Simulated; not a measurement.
Mo II, 41 electrons, occupied as [Kr] 4d5. Method: scalar-relativistic Kohn-Sham, PBE, spin-polarised, spherical densities, point nucleus; open shells are filled with parallel spins first (spin-orbit coupling, left out, can overturn this in heavy ions); computed with a radial shooting solver on a logarithmic mesh with Libxc functionals.

Normalised radial functions P(r) = r R(r), r in bohr:

r,4p down,4d up,4d down
0.00208,0.0018,0.0000,0.0000
0.00273,0.0029,0.0000,0.0000
0.003612,0.0048,0.0000,0.0000
0.004741,0.0079,0.0001,0.0001
0.006223,0.0128,0.0001,0.0001
0.008234,0.0210,0.0003,0.0003
0.01081,0.0335,0.0005,0.0005
0.01419,0.0527,0.0012,0.0012
0.01877,0.0822,0.0025,0.0025
0.02464,0.1231,0.0051,0.0051
0.0326,0.1788,0.0106,0.0106
0.04279,0.2431,0.0208,0.0208
0.05616,0.3058,0.0394,0.0393
0.07431,0.3431,0.0722,0.0720
0.09754,0.3153,0.1223,0.1219
0.128,0.1869,0.1914,0.1907
0.1694,-0.0574,0.2732,0.2721
0.2223,-0.3401,0.3373,0.3358
0.2942,-0.5277,0.3440,0.3420
0.3862,-0.4476,0.2494,0.2469
0.5069,-0.0598,0.0400,0.0371
0.6707,0.5041,-0.2580,-0.2605
0.8803,0.9260,-0.5441,-0.5425
1.165,1.0042,-0.7325,-0.7226
1.529,0.7603,-0.7570,-0.7399
2.007,0.4213,-0.6466,-0.6351
2.655,0.1642,-0.4574,-0.4653
3.485,0.0442,-0.2687,-0.2873
4.574,0.0073,-0.1259,-0.1444
6.053,0.0006,-0.0419,-0.0553

4p down: eigenvalue -43.073 eV, 2 radial nodes at r = 0.160, 0.523 bohr, <r> = 1.23 bohr, 90 % of the charge inside 1.83 bohr. 4d up: eigenvalue -11.424 eV, 1 radial node at r = 0.528 bohr, <r> = 1.87 bohr, 90 % of the charge inside 3.00 bohr. 4d down (empty): eigenvalue -8.078 eV, 1 radial node at r = 0.526 bohr, <r> = 1.92 bohr, 90 % of the charge inside 3.14 bohr.

Time and hardware: the calculation behind this needed 0.18 s on one thread (processor not recorded).
